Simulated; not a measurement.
A set of 12 reactions (ligand exchange), with CCSD(T)/CBS values in kJ/mol:

| reaction | ΔE |
| --- | --- |
| `FCO[SiH2][SiH3]` + `O[SiH2]S` → `[SiH3][SiH2]O[SiH2]S` + `OCF` | -23.0 |
| `O=C/N=C\[SiH3]` + `O[SiH](Br)O[SiH3]` → `[SiH3]O[SiH](Br)O[SiH3]` + `C=NC=O` | -116.4 |
| `BB(C)C[SiH3]` + `[CH3][In]([OH])[F]` → `[CH3][In]([F])[O][SiH3]` + `BB(C)C` | -95.6 |
| `O[SiH](F)[SiH2]Cl` + `S[SiH2]Cl` → `Cl[SiH2]S[SiH2]Cl` + `O[SiH2]F` | -81.7 |
| `PN1C[SiH2]1` + `N=CF` → `F/C=N/P` + `C1N[SiH2]1` | 24.9 |
| `CNB(C)[SiH3]` + HCl → `CB([SiH3])Cl` + CH₃NH₂ | 49.8 |
| `FCO[SiH2][SiH3]` + `[NH2][Cd][OH]` → `[NH2][Cd][O][SiH3]` + `FCO[SiH3]` | -113.7 |
| `[SiH3][Ga]1[O][SiH2][S]1` + `[OH][GeH2][F]` → `[F][GeH2][O][SiH3]` + `[O]1[SiH2][S][GaH]1` | -66.4 |
| `C[SiH2][O][GeH3]` + `[NH2][GeH2][F]` → `[F][GeH2][NH][GeH3]` + `C[SiH2]O` | 28.3 |
| `O=C=NP` + `C[SeH]` → `C[Se]P` + `N=C=O` | -34.6 |
| `CNB(C)[SiH3]` + `C#CO` → `C#CO[SiH3]` + `CBNC` | -109.1 |
| `O[SiH](F)[S][GeH3]` + `C=N` → `C=N[SiH](O)F` + `[SH][GeH3]` | 20.2 |

Gas-phase electronic energies from the program, PBE0-D4/def2-TZVP geometries. CCSD(T)/CBS is the MP2 limit (def2-TZVPP, def2-QZVPP) plus CCSD(T) − MP2 in def2-TZVPP, frozen cores. This one scheme is used for every species. Double bonds are as drawn, so ΔE can hold a change between cis and trans. Functionals use def2-TZVPP. B3LYP here is the variant with VWN-RPA as its local correlation; programs differ in this. def2 core potentials past Kr. For Br, Cd, Ga, Ge, In, Se outer-core shells are correlated without core-valence functions, which leaves a few kJ/mol of doubt a bond. Scalar relativity is left out up to krypton. Each species was taken in one conformer, which may not be the lowest.

Q: Give the mean, mean absolute and largest difference (level minus CCSD(T)/CBS, kJ/mol) for: r2SCAN-D4, B3LYP-D4, ωB97X-V, B2PLYP, PBE, r2SCAN, PBE0, HF/def2-TZVPP, CCSD/def2-TZVPP, CCSD(T)/def2-TZVPP, HF/def2-QZVPP, MP2/def2-QZVPP, SCS-MP2/def2-QZVPP, MP2/CBS(def2). (Estimate.)

A: the program gave:
```
             level   mean  mean absolute  largest
         r2SCAN-D4    2.5            3.9      8.4
          B3LYP-D4    1.1            2.5      5.9
           ωB97X-V    1.1            2.7      6.7
            B2PLYP   -1.6            4.7     -7.8
               PBE    9.9           12.0     28.4
            r2SCAN    2.3            4.1      7.7
              PBE0    5.8            7.1     15.5
     HF/def2-TZVPP  -12.5           18.6    -38.6
   CCSD/def2-TZVPP   -1.5            4.1     -9.2
CCSD(T)/def2-TZVPP    0.2            2.0     -4.9
     HF/def2-QZVPP  -13.3           19.8    -39.5
    MP2/def2-QZVPP   -3.4            3.9    -12.6
SCS-MP2/def2-QZVPP   -4.9            6.7    -15.7
     MP2/CBS(def2)   -3.1            3.8    -13.5
```

The largest T1 diagnostic in the set is 0.018, for `N=C=O` (customary mark 0.02).

CCSD(T)/CBS is a level of theory with its own doubt, and the functionals carry their triple-zeta basis error, so these figures describe this set and don't rank the functionals.

Wall times of runs on species here (2 to 15 atoms): PBE0-D4/def2-TZVPP single point (46 runs), 0.2 to 9.5 s each on 2 to 4 threads, plus one NVIDIA H100 GPU for 2 of the runs; r2SCAN-D4/def2-TZVPP single point (46 runs), 0.6 to 13 s each on 2 to 4 threads, plus one NVIDIA H100 GPU for 2 of the runs; wB97X-V/def2-TZVPP single point (46 runs), 0.6 to 20 s each on 2 to 4 threads, plus one NVIDIA H100 GPU for 2 of the runs; MP2/def2-QZVPP single point (37 runs), 3.1 to 53 s each on 2 to 4 threads, plus one NVIDIA H100 GPU for 5 of the runs; PBE0-D4/def2-TZVP relaxation (46 runs), 0.65 s to 6.6 min each on 2 to 4 threads, plus one NVIDIA H100 GPU for 5 of the runs; PBE0-D4/def2-TZVP vibrational analysis (41 runs), 1.5 s to 7.9 min each on 2 to 4 threads, plus one NVIDIA H100 GPU for 3 of the runs. They ran on various AMD EPYC, Arm Neoverse and Intel Xeon processors (where recorded). Some hosts and some GPUs were shared, so the times are rough. The program was a development build.
